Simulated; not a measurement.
A set of 12 reactions (atomization), with CCSD(T)/CBS values in kJ/mol:

| reaction | ΔE |
| --- | --- |
| `C=CCC=C` → 5 C• + 8 H• | 5442.9 |
| `[CH3][InH][CH3]` → 2 C• + 7 H• + In• | 3252.6 |
| `C[O+](C)[AlH3-]` → Al• + 2 C• + 9 H• + O• | 4348.9 |
| `O[SiH2]C#C[SiH3]` → 2 C• + 6 H• + O• + 2 Si• | 4114.3 |
| `[SiH3]C([SiH3])I` → C• + 7 H• + I• + 2 Si• | 3344.1 |
| `C[Si](C)(F)F` → 2 C• + 2 F• + 6 H• + Si• | 4444.9 |
| `O[Si](O)(Br)Br` → 2 Br• + 2 H• + 2 O• + Si• | 2596.3 |
| `C[C@H]1O[C@@H]1[SbH2]` → 3 C• + 7 H• + O• + Sb• | 4296.6 |
| `C[SiH2][O][ZnH]` → C• + 6 H• + O• + Si• + Zn (atom) | 3264.5 |
| `CC1=CC1C` → 5 C• + 8 H• | 5336.2 |
| `FC#C[CH2][GeH3]` → 3 C• + F• + Ge• + 5 H• | 3662.8 |
| `N=C(Br)CO` → Br• + 2 C• + 4 H• + N• + O• | 3400.4 |

Program: an electronic-structure code. Geometries: PBE0-D4/def2-TZVP. ΔE: electronic, gas phase. CBS: MP2 limit from def2 TZ/QZ plus the TZ coupled-cluster correction, frozen cores. This one scheme is used for every species, atoms too. Functionals use def2-TZVPP. B3LYP here is the variant with VWN-RPA as its local correlation; programs differ in this. Open shells (•) are unrestricted, without spin–orbit coupling. Spin–orbit coupling would lower the free atoms: a little for Al, C, F, O, Si; clearly for Br, Ge; strongly for I, In. Elements past krypton have def2 core potentials. For Br, Ge, I, In, Sb outer-core shells are correlated without core-valence functions, so the limit isn't a true one: a few kJ/mol of doubt a bond, and 10 to 20 or more in all where bonds break to atoms. Scalar relativity is left out up to krypton. One conformer a species, not always the lowest.

Question: Give the mean, mean absolute and largest difference (level minus CCSD(T)/CBS, kJ/mol) for: PBE-D4, B3LYP-D4, ωB97X-V, PBE, r2SCAN, HF/def2-TZVPP, MP2/def2-TZVPP, SCS-MP2/def2-TZVPP, CCSD/def2-TZVPP, CCSD(T)/def2-TZVPP, MP2/def2-QZVPP, HF/CBS(def2), MP2/CBS(def2), CCSD/CBS(def2). (Best estimate.)

Answer: the program gave:
| level | mean | mean absolute | largest |
| --- | --- | --- | --- |
| PBE-D4 | 57.2 | 65.0 | 157.7 |
| B3LYP-D4 | -13.8 | 21.1 | -70.2 |
| ωB97X-V | 2.3 | 9.4 | -32.5 |
| PBE | 35.7 | 59.0 | 135.5 |
| r2SCAN | -3.2 | 14.0 | -31.5 |
| HF/def2-TZVPP | -1063.1 | 1063.1 | -1351.7 |
| MP2/def2-TZVPP | -43.1 | 43.7 | -89.3 |
| SCS-MP2/def2-TZVPP | -59.9 | 59.9 | -83.7 |
| CCSD/def2-TZVPP | -157.3 | 157.3 | -192.6 |
| CCSD(T)/def2-TZVPP | -100.0 | 100.0 | -116.7 |
| MP2/def2-QZVPP | 16.2 | 33.0 | 66.6 |
| HF/CBS(def2) | -1056.3 | 1056.3 | -1346.8 |
| MP2/CBS(def2) | 56.8 | 58.3 | 110.5 |
| CCSD/CBS(def2) | -57.3 | 57.3 | -76.6 |

The largest T1 diagnostic in the set is 0.018, for Al• (customary mark 0.045).

CCSD(T)/CBS is a level of theory with its own doubt, and the functionals carry their triple-zeta basis error, so these figures describe this set and don't rank the functionals.

Wall times of runs on species here (7 to 13 atoms): PBE-D4/def2-TZVPP single point (12 runs), 1.9 to 3.5 s each on 2 to 4 threads; PBE0-D4/def2-TZVPP single point (12 runs), 1.9 to 4.6 s each on 2 to 4 threads; wB97X-V/def2-TZVPP single point (12 runs), 5 to 11 s each on 2 to 4 threads; MP2/def2-QZVPP single point (11 runs), 13 to 31 s each on 2 to 4 threads; PBE0-D4/def2-TZVP vibrational analysis (8 runs), 85 s to 2.6 min each on 2 to 4 threads, plus one NVIDIA H100 GPU for one of the runs; CCSD(T)/def2-TZVPP single point (11 runs), 32 s to 6.9 min each on 2 to 4 threads. They ran on various AMD EPYC and Arm Neoverse processors (where recorded). Some hosts and some GPUs were shared with other jobs. The program was a development build.
